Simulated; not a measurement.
**Ligand exchange: GeH3Cl + C2ClF5 → GeH3F + C2Cl2F4**

Species: GeH3Cl (chlorogermane) `[Cl][GeH3]`, singlet; C2ClF5 (chloropentafluoroethane) `FC(F)(F)C(F)(F)Cl`, singlet; GeH3F (fluorogermane) `[F][GeH3]`, singlet; C2Cl2F4 (dichlorotetrafluoroethane) `FC(F)(Cl)C(F)(F)Cl`, singlet. The partners trade Cl for F: Ge–Cl and C–F bonds give way to Ge–F and C–Cl.

Shapes, held fixed at every level: PBE0-D4/def2-TZVP. Flexible molecules stand in one conformer, not always the lowest. Programs: an electronic-structure code. The zero-point and thermal change to 298 K, harmonic and unscaled (PBE0-D4/def2-TZVP), is -2.4 kJ/mol.

| level | kind | ΔH(298 K) (kJ/mol) | core time (sum over the molecules) |
| --- | --- | --- | --- |
| PBE-D4/def2-TZVPP | GGA | +41.9 | 22 s |
| r2SCAN-D4/def2-TZVPP | meta-GGA | +47.0 | 43 s |
| B3LYP-D4/def2-TZVPP | global hybrid | +43.5 | 52 s |
| PBE0-D4/def2-TZVPP | global hybrid | +51.4 | 33 s |
| r2SCAN0-D4/def2-TZVPP | global hybrid | +54.2 | 50 s |
| B2PLYP/def2-TZVPP | double hybrid | +44.5 | 56 s |
| MP2/def2-TZVPP | perturbation theory | +41.6 | – |

MP2/def2-TZVPP gives ΔH(298 K) = +41.6 kJ/mol; the levels span +41.6 to +54.2. The median of the levels is +44.5. No measured value is set beside it here. Relativity is left out for Ge unless named. Correlated rows may include outer-core shells of Ge, which these sets cover unevenly. Core time is wall time times threads, on shared x86 and Arm servers, and rough.

Timing: 32 timed runs behind this (inputs of 5 to 8 atoms) needed 1 s to 2 min of wall time each (median 6.3 s), on 2 threads of AMD EPYC 7R13 (where recorded), plus one NVIDIA H100 GPU for 3 of the runs. Some hosts and some GPUs were shared with other jobs. The program was a development build.
